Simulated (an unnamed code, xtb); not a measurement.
## Ranking isomers of C5H10BF

4 gas-phase structures of C5H10BF, from a drawn sample of its isomers (lower ones may exist). Each was relaxed with GFN2-xTB; where two conformers were screened, the lower at r2SCAN-D4/def2-SVP is listed:

A. `CC/C=C(/C)BF`, a singlet
B. `F[C@@H]1CBCCC1`, a singlet
C. `FB1CCCCC1`, a singlet
D. `FC1CCBCC1`, a singlet

Task: Which do you expect lowest at r2SCAN-D4/def2-SVP, and how would the others follow?

Result: Calculated order at r2SCAN-D4/def2-SVP: C (0.0), A (24.9), B (47.3), D (47.5) kcal/mol. Less than 1 kcal/mol parts B and D, so the order within that pair means little.

Energies above the lowest of each column, in kcal/mol; the last columns are at B3LYP/def2-SVP geometries and were run for some of them only (a dash: not run or not comparable):

```
structure  GFN2-xTB  HF/STO-3G  r2SCAN-D4/def2-SVP  B3LYP/def2-SVP  CCSD(T)/def2-SVP + ΔMP2/def2-TZVPP
        C       0.0        0.0                 0.0             0.0                                 0.0
        A      16.3       49.2                24.9            19.6                                20.1
        B      29.0       47.5                47.3            46.9                                46.4
        D      29.8       48.1                47.5               –                                   –
```

Every level run on C puts it lowest or level with the lowest. Flexible structures stand in one conformer each, not always the lowest. Frequencies (GFN2-xTB) were run for A, B, C alone. ΔMP2 is the change of the MP2 energy from the smaller to the larger basis.

Over these structures GFN2-xTB departs from r2SCAN-D4/def2-SVP by 6.9 kcal/mol on average once a common shift is removed. The r2SCAN-D4/def2-SVP energy: about 2.1 s on a shared host (unnamed code).

Hardware for the timed run behind this: 4 threads of Arm Neoverse V1. The machine was shared, and the unnamed code was a development build.
